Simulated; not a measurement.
Q: These are the eigenvalues of the occupied orbitals of an atom or ion with whole-number occupations (hartree). All-electron calculation, Dirac Kohn-Sham, PBE, spin-unpolarised, spherical densities, finite nucleus; Fermi nuclear charge, rms radius of each element as measured or else 0.836 A^(1/3) + 0.57 fm. Program: a radial shooting solver on a logarithmic mesh with Libxc functionals.

1s1/2: -4478.979
2s1/2: -843.6771
2p1/2: -815.1362
2p3/2: -658.5515
3s1/2: -214.6659
3p1/2: -201.4467
3p3/2: -165.1653
3d3/2: -144.0173
3d5/2: -136.7421
4s1/2: -55.59331
4p1/2: -49.55157
4p3/2: -39.99045
4d3/2: -30.31899
4d5/2: -28.57180
4f5/2: -15.84795
4f7/2: -15.38418
5s1/2: -12.67150
5p1/2: -10.28110
5p3/2: -7.96364
5d3/2: -4.44833
5d5/2: -4.10400
6s1/2: -2.15165
6p1/2: -1.45511
6p3/2: -1.07916
5f5/2: -0.44872
7s1/2: -0.37529

Which element is it, and in what charge state? The configuration may be excited.

A: Z = 94, plutonium, charge +1: Pu+ in [Hg] 5f(5/2: 6, 7/2: 0) 6p(1/2: 1, 3/2: 4) 7s2. The list shows which subshells hold electrons but not how many an open one holds; the 1s level, -4479 hartree, gives Z - s = 94.6 by -(Z - s)^2/2, which with screening and relativity narrows Z to a few neighbours, and the depths of the outer levels then fix element, charge and occupations together.

Run time: the calculation behind this needed 0.17 s of wall time on one thread (processor not recorded).
